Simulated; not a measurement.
Reactions of `[SiH3][O][Cd][Cl]`.

Gas-phase electronic energies from the program, PBE0-D4/def2-TZVP geometries. CCSD(T)/CBS adds triple-zeta CCSD(T) − MP2 to the extrapolated MP2 energy (def2 sets, frozen cores). This one scheme is used for every species. Functionals use def2-TZVPP. B3LYP here is the variant with VWN-RPA as its local correlation; programs differ in this. Elements past krypton have def2 core potentials. For As, Br, Cd, Ge outer-core shells are correlated without core-valence functions, which leaves a few kJ/mol of doubt a bond. Scalar relativity is left out up to krypton. One conformer a species, not always the lowest.

```tsv
reaction	ωB97X-V (eV)	B3LYP-D4 (eV)	B2PLYP (eV)	PBE0-D4 (eV)
`[SiH3][O][Cd][Cl]` + `O[SiH3]` → `[SiH3][O][Cd][O][SiH3]` + HCl	0.98	0.96	0.95	1.02
`[SiH3][O][Cd][Cl]` + `C[O][Zn][O][SiH3]` → `[SiH3][O][Zn][O][SiH3]` + `C[O][Cd][Cl]`	0.00	-0.02	-0.02	-0.02
`[SiH3][O][Cd][Cl]` + HBr → `[SiH3][O][Cd][Br]` + HCl	-0.24	-0.24	-0.25	-0.26
`[SiH3][O][Cd][Cl]` + H₂S → `[SH][Cd][Cl]` + `O[SiH3]`	-0.67	-0.70	-0.68	-0.78
`[SiH3][O][Cd][Cl]` + `BrBBr` → `[SiH3][O][Cd][Br]` + `ClBBr`	-0.37	-0.37	-0.37	-0.37
`[SiH3][O][Cd][Cl]` + `[OH][Ge][F]` → `[OH][Cd][Cl]` + `[F][Ge][O][SiH3]`	0.12	0.08	0.11	0.11
`[SiH3][O][Cd][Cl]` + CH₃SH → `C[S][Cd][Cl]` + `O[SiH3]`	-0.53	-0.60	-0.56	-0.66
`[SiH3][O][Cd][Cl]` + H₂O → `[OH][Cd][O][SiH3]` + HCl	1.19	1.16	1.14	1.23
`[SiH3][O][Cd][Cl]` + `O[AsH2]` → `O[AsH][SiH3]` + `[OH][Cd][Cl]`	0.88	0.83	0.90	0.72
`[SiH3][O][Cd][Cl]` + `CO[SiH](S)Cl` → `[SH][Cd][Cl]` + `CO[SiH](Cl)O[SiH3]`	-1.43	-1.50	-1.47	-1.44
```

Task: Give the CCSD(T)/CBS values in the same order. (An estimate is asked.)

Result: The calculation gave: 0.98, -0.02, -0.27, -0.71, -0.34, 0.09, -0.59, 1.22, 0.85, -1.48 eV.

Largest T1 diagnostic: 0.016, for `C[O][Zn][O][SiH3]`.

Wall times of runs on species here (2 to 13 atoms): PBE0-D4/def2-TZVPP single point (24 runs), 0.2 to 11 s each on 2 to 4 threads, plus one NVIDIA H100 GPU for 4 of the runs; PBE0-D4/def2-TZVP vibrational analysis (23 runs), 0.8 s to 3.4 min each on 2 to 4 threads, plus one NVIDIA H100 GPU for 4 of the runs. They ran on various AMD EPYC, Arm Neoverse and Intel Xeon processors (where recorded). Some hosts and some GPUs were shared with other jobs. The program was a development build.
